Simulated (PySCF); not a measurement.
## C5H6O2: full NMR table

- Formula: C5H6O2
- SMILES: OCc1ccco1
- InChI: InChI=1S/C5H6O2/c6-4-5-2-1-3-7-5/h1-3,6H,4H2
- Point group of the computed structure: C1
- Degrees of unsaturation: 3
- Carbon signals: 5
- Proton signals: 5

Structure with atom numbers: `[OH:1][CH2:2][c:3]1[cH:4][cH:5][cH:6][o:7]1`; H(Xn) means a hydrogen on atom n.

PySCF 2.14.0 with density-fitted response routines calculation with GFN2-xTB structure and shieldings: GIAO PBE0/pcSseg-1; in vacuum, non-relativistic Hamiltonian, averaged over atoms made equivalent by symmetry, fast rotation or ring inversion, single conformer.

δ = σ(ref) − σ, references computed at the same level: ¹H, ¹³C against TMS; H2O for ¹⁷O.

| carbon | δC, type | δH (multiplicity) | HMBC from (2–3 bonds) | span of the C tensor (ppm) |
| --- | --- | --- | --- | --- |
| C2 | 63.3, CH2 | 4.91 (s) | H(C4) | 55 |
| C3 | 161.4, C | – | H(C6), H(C5), H(C4), H(C2) | 151 |
| C4 | 114.7, CH | 6.53 (m) | H(C6), H(C5), H(C2) | 167 |
| C5 | 117.5, CH | 6.62 (m) | H(C6), H(C4) | 181 |
| C6 | 146.9, CH | 7.51 (m) | H(C5), H(C4) | 148 |

Other nuclei:
```
atoms  nucleus                    environment  δ (ppm)  σ (ppm)
H(O1)       ¹H  hydrogen on an alcohol oxygen     0.80    30.92
   O7      ¹⁷O           aromatic ring oxygen    298.0     38.1
   O1      ¹⁷O                 alcohol oxygen     42.0    294.1
```

- Carbon types of the structure: 1 × C, 3 × CH, 1 × CH2, leaving 1 H on heteroatoms.
- δC 161.4: substituted aromatic carbon next to the ring oxygen.
- δC 146.9: aromatic CH next to the ring oxygen.
- δC 117.5, 114.7: aromatic CH.
- δC 63.3: sp3 CH2 bonded to O, on an aromatic ring; deshielded by the electronegative neighbour.
- δH 6.62, 6.53: hydrogen on an aromatic CH; aromatic region.

The OH or NH signal is concentration- and solvent-dependent in practice; the value given is the gas-phase one. Shifts are as computed. Against solution values, carbons near 30 ppm lie about +3 ppm off and those near 130 ppm about +5 ppm. Of 246 compounds with measured shifts, 49 miss one by over three times the rms of a fit or turn the order of signals round; such compounds aren't used in these exercises. Unscaled 17O shifts of doubly bonded oxygen tend to come out too high, by tens of ppm or more. Experimental scales use liquid or dissolved standards, which lie at an offset from isolated H2O (liquid H2O: subtract about 36 ppm). Multiplicities follow the n + 1 count of equivalent neighbours, as no J values were calculated; m marks all less simple cases, F and P coupling included.

Timing: the PBE0/pcSseg-1 NMR shielding run behind this (13 atoms in its input) took 11 s of wall time on one thread (processor not recorded).
